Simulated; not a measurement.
Results at the PBE0-D4/def2-TZVP geometry: LUMO energy (PBE/def2-TZVPP) -2.98 eV; size of the dipole moment (B3LYP/def2-TZVPP) 2.18 D; LUMO energy (ωB97M-V/def2-TZVPP) -0.01 eV.

Each molecule was computed in one conformer, which needn't be the lowest.

(1) Which molecule gave them?
A. `B/C=C/CF`
B. `N[CH](F)[SnH3]`
C. `B1OBSP1`
D. `C#COC(C)O`

Results:

(1) A. The others give `B1OBSP1`: -2.50, 0.88, 0.47; `C#COC(C)O`: -0.04, 2.37, 2.27; `N[CH](F)[SnH3]`: -0.54, 1.21, 1.52.

B3LYP here is the variant with VWN-RPA as its local correlation; programs differ in this.

Wall-clock times of runs on species here: PBE0-D4/def2-TZVP vibrational analysis (2 runs), 3 to 6.3 min each. They ran on 2 to 4 threads of Arm Neoverse V1 (where recorded). Some shared hosts; development build.
